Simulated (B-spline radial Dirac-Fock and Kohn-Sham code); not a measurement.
**X-ray lines that fill the M5 vacancy in Bk²⁺**

System: the Bk²⁺ ion, configuration [Rn] 5f9, inside a Watson sphere of charge -2 and radius 2.7 Å (a model of the Madelung potential; inside it an electron's potential energy is raised by 10.7 eV).

The run's input, task.json:

```json
{"items": [{
  "Z": 97,
  "q": 2,
  "cfg": [[1, 0, 2], [2, 0, 2], [2, 1, 6], [3, 0, 2], [3, 1, 6], [3, 2, 10], [4, 0, 2], [4, 1, 6], [4, 2, 10], [4, 3, 14], [5, 0, 2], [5, 1, 6], [5, 2, 10], [5, 3, 9], [6, 0, 2], [6, 1, 6]],
  "A": 247,
  "rrms": 5.8153,
  "watson": [-2, 2.7],
  "do": ["binding", "quiet", "decay"],
  "holes": ["K", "L1", "L2", "L3", "M1", "M2", "M3", "M4", "M5", "N1", "N2", "N3", "N4", "N5", "N6", "N7"]
}]}
```

Launch: `python xray_run.py task.json out`

Model: independent-particle rates on relativistic LDA orbitals of the hole state (multipoles up to L = 3, Coulomb Auger matrix elements, transition energies from Dirac-Fock). Program: a radial atomic solver.

| line | multipole | energy (eV) | width (meV) | share (%) |
| --- | --- | --- | --- | --- |
| M5-N3 | E1 | 2875.0 | 6.13 | 2.57 |
| M5-N6 | E1 | 3616.8 | 10.5 | 4.41 |
| M5-N7 | E1 | 3631.7 | 206 | 86.5 |
| M5-O3 | E1 | 3879.0 | 1.48 | 0.621 |
| M5-P3 | E1 | 4108.9 | 0.228 | 0.0954 |
| M5-O6 | E1 | 4126.5 | 0.683 | 0.286 |
| M5-O7 | E1 | 4128.0 | 13.2 | 5.53 |

The listed lines hold 100.0 % of the radiative rate. The radiative width is 0.239 eV in the length form and 0.239 eV in the velocity form; the two differ because the transition energies are not eigenvalue differences of the potential that gave the orbitals.

Values without a named source are computed, but for edge energies of neutral atoms, which are taken from tables.
